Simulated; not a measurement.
Results of a calculation; reference values are marked as such.
Kinetic energies: the exact non-interacting value of the Kohn-Sham orbitals and orbital-free approximations, as 100 (|E| - |E exact|)/|E exact|, negative where the magnitude is too small. Species: At2+ [Hg] 6p3; Rb+ [Kr]; Sb [Kr] 4d10 5s2 5p3. Code: a radial shooting solver on a logarithmic mesh with Libxc functionals. Model: non-relativistic Kohn-Sham, exchange-only LDA, spin-polarised, spherical densities, point nucleus. Every spin shell is full or empty, so the densities are truly spherical. Functionals are evaluated on that one density, not self-consistently.

functional          At2+      Rb+       Sb
exact (hartree)  21251.7  2932.84  6305.57
Thomas-Fermi       -4.52    -5.82    -5.26
TF + vW           +30.15   +40.06   +35.99
TF + vW/9          -0.66    -0.72    -0.68
TF + vW/5          +2.42    +3.36    +2.99
LC94               +0.03    +0.04    +0.07
Perdew 92          -0.66    -0.71    -0.67
Thakkar            -0.79    -0.49    -0.58
Pearson            -0.81    -1.05    -0.91
PG1               +12.11   +16.98   +14.93

Timing: 3 timed runs behind this needed 0.24 to 0.42 s of wall time each, on one thread (processor not recorded).
